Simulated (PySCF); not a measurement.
The aim was a calculation of O (SMILES [O-]), charge -1, doublet with CCSD/6-31G in PySCF.

Here is a job for PySCF.
```python
from pyscf import gto, scf, cc

mol = gto.M(
    atom='''
O     0.00000000    0.00000000    0.00000000
''',
    basis='6-31g',
    spin=1,
    verbose=4,
)

mf = scf.UHF(mol)
mf.kernel()

mycc = cc.CCSD(mf)
mycc.kernel()
print('E(CCSD) = %.10f' % mycc.e_tot)
mf.analyze()
```

What the program printed (banner, timings and long lists left out):

```
Traceback (most recent call last):
  File "input.py", line 3, in <module>
  File "site-packages/pyscf/gto/mole.py", line 119, in M
  File "site-packages/pyscf/gto/mole.py", line 2604, in build
  File "site-packages/pyscf/gto/mole.py", line 2392, in nelec
RuntimeError: Electron number 8 and spin 1 are not consistent
Note mol.spin = 2S = Nalpha - Nbeta, not 2S+1
```

**Question.** Find the mistake and give the fix.

**Answer.** The charge was left out. The program stops before any SCF cycle: `RuntimeError: Electron number 8 and spin 1 are not consistent`. Mend: charge=-1.
```diff
     basis='6-31g',
+    charge=-1,
     spin=1,
```
The mended run converges to -74.80769 Eh.
